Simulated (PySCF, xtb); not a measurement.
C4H2Cl3F, SMILES C=C=C(Cl)C(F)(Cl)Cl.

xtb with GFN2-xTB at its own geometry gives an orbital gap of 4.25 eV and a dipole moment of 2.90 D.

Geometry optimised at B3LYP-D3(BJ)/def2-SVP. The structure was generated by enumeration, and PubChem lists no compound with its InChIKey, so it may never have been made. One conformer was computed; it need not be the lowest.

What does PySCF with HF/def2-TZVP give? (Estimate from the structure and the level; the computed values follow.)

gap 13.04 eV (levels -10.55 and 2.49 eV), dipole 2.72 D.
